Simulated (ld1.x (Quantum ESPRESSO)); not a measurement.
PBEsol RRKJ dataset for S, scalar-relativistic all-electron reference.

| Item | Value |
| --- | --- |
| Element | S |
| Generator | ld1.x (Quantum ESPRESSO) 7.5 |
| Type | norm-conserving RRKJ (Kleinman–Bylander form) |
| Functional | PBEsol |
| Relativity | scalar-relativistic |
| Frozen core | [Ne] |
| Valence charge | 6 |
| Reference configuration | 3s2 3p2 (charge +2) |
| Partial waves | 3s (bound): rc 1.10 bohr; 3p (bound): rc 1.50 bohr |
| Local potential | all-electron potential smoothed inside 0.85 bohr (lloc = -2) |
| Core correction | none |

All-electron outer shells of the reference configuration (PBEsol, scalar-relativistic, ld1.x):

| shell | level (eV) | outermost node (bohr) | outermost maximum (bohr) |
| --- | --- | --- | --- |
| 3s | -39.32 | 0.60 | 1.37 |
| 3p | -27.94 | 0.57 | 1.50 |

Q: Does this generation succeed?

A: No. ld1.x (Quantum ESPRESSO) 7.5 stopped with "compute_chi: n is too large": the Bessel-function wave could not be built (negative determinant in compute_phi), and the routine for χ then failed on it.

Cost: the calculation behind this lasted 0.09 s of wall time on one thread (processor not recorded).
